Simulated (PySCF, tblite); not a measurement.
## A complex of chlorosilane and thioformaldehyde

A gas-phase complex of chlorosilane and thioformaldehyde; neutral, singlet. The structure comes from a short search (6 tight-binding starts) and was relaxed by PBE0-D3(BJ)/def2-SVPD; another way of binding may lie lower. Frequencies by PBE0-D3(BJ)/def2-SVPD show no clear imaginary mode.

Parts: 1 = chlorosilane ([SiH3]Cl), atoms 1–5; 2 = thioformaldehyde (C=S), atoms 6–9.

Coordinates in Å:
```
Si1     0.037    0.353   -0.020
Cl2     1.972   -0.032   -0.716
H3     -0.876   -0.434   -0.896
H4     -0.237    1.805   -0.160
H5     -0.062   -0.114    1.385
C6      3.410    2.219    1.637
S7      1.937    2.451    2.243
H8      3.592    1.480    0.845
H9      4.279    2.791    1.990
```

Contacts between parts, classed by geometry: H3–Si1···S7 3.624 Å (tetrel bond, 174°); H8···Cl2 2.710 Å (C–H hydrogen bond, 134°).

Interaction energies are complex less parts, with the parts frozen as they stand in it; counterpoise-corrected, in kcal/mol (PySCF).

Q: How strongly do the parts interact, level by level?

A: 
```tsv
level	interaction	superposition error removed
wB97M-D3(BJ)/def2-TZVPD	-3.04	-0.11
PBE0-D3(BJ)/def2-TZVPD	-3.41	-0.10
```

Q: What holds them together? Decompose the wB97M-D3(BJ)/def2-TZVPD energy: frozen parts, their antisymmetrised product, then relaxation.

A: electrostatic -5.1, Pauli repulsion +5.9, orbital relaxation -2.0, dispersion correction -1.9 kcal/mol, which sum to the value before the counterpoise correction; the Pauli term holds the exchange-correlation of the frozen density too. Of the attraction, 57 % is electrostatic, 22 % is orbital relaxation, 21 % is dispersion correction.

The parts were also relaxed and run alone, at the levels used for the complex: shieldings by PBE0/pcSseg-2; core levels by delta-SCF with SCAN, pcX-2 on the ionised atom and pcseg-1 elsewhere, spin-free X2C (2p3/2 is the spin-free 2p value less a third of a first-order spin-orbit splitting).

Values alone: H3–Si1 bond (Å): 1.487; shielding of Si1 (ppm): 375.1; shielding of S7 (ppm): -839.3; shielding of H8 (ppm): 19.42; shielding of Cl2 (ppm): 1021.1; Si1 2p3/2 core level (eV): 108.23; S7 2p3/2 core level (eV): 169.75.

Q: How do these values change when the complex forms?

A: 
| property | alone | in the complex | change |
| --- | --- | --- | --- |
| H3–Si1 bond (Å) | 1.487 | 1.490 | +0.003 |
| shielding of Si1 (ppm) | 375.1 | 371.4 | -3.7 |
| shielding of S7 (ppm) | -839.3 | -749.8 | +89.5 |
| shielding of H8 (ppm) | 19.42 | 19.18 | -0.24 |
| shielding of Cl2 (ppm) | 1021.1 | 1021.7 | +0.6 |
| Si1 2p3/2 core level (eV) | 108.23 | 107.92 | -0.31 |
| S7 2p3/2 core level (eV) | 169.75 | 169.62 | -0.12 |

Q: What are the binding energy from relaxed parts (wB97M-D3(BJ)/def2-TZVPD), and ΔH and ΔG of association at 298.15 K and 1 atm?

A: -2.83 kcal/mol, -1.87 with zero-point energy; ΔH -1.5 and ΔG +6.2 kcal/mol, from harmonic vibrations by PBE0-D3(BJ)/def2-SVPD with low modes damped.

The 5 runs behind this took 14 min in all, one thread each of Arm Neoverse N1 on a shared host, launched as `OMP_NUM_THREADS=1 python cluster_run.py task.json out`.
